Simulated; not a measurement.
Results of a calculation; reference values are marked as such.
Neutral californium: order these configurations by energy. Level of theory: non-relativistic Kohn-Sham, PBE, spin-polarised, spherical densities, point nucleus (a radial shooting solver on a logarithmic mesh with Libxc functionals). Open shells are filled with parallel spins first. [Rn] 5f10 6d1 7s1; [Rn] 5f10 7s1 7p1; [Rn] 5f10 7s2; [Rn] 5f11 6d1; [Rn] 5f11 7p1; [Rn] 5f11 7s1; [Rn] 5f9 6d1 7s2; [Rn] 5f9 7s2 7p1.

Answer. From the lowest, in eV above it: [Rn] 5f11 7s1 0.000; [Rn] 5f11 7p1 1.442; [Rn] 5f11 6d1 1.813; [Rn] 5f10 7s2 4.946; [Rn] 5f10 6d1 7s1 5.486; [Rn] 5f10 7s1 7p1 6.435; [Rn] 5f9 6d1 7s2 14.727; [Rn] 5f9 7s2 7p1 17.724.

Cost: 8 timed runs behind this took 0.6 to 6.9 s of wall time each (median 0.64 s), on one thread (processor not recorded).
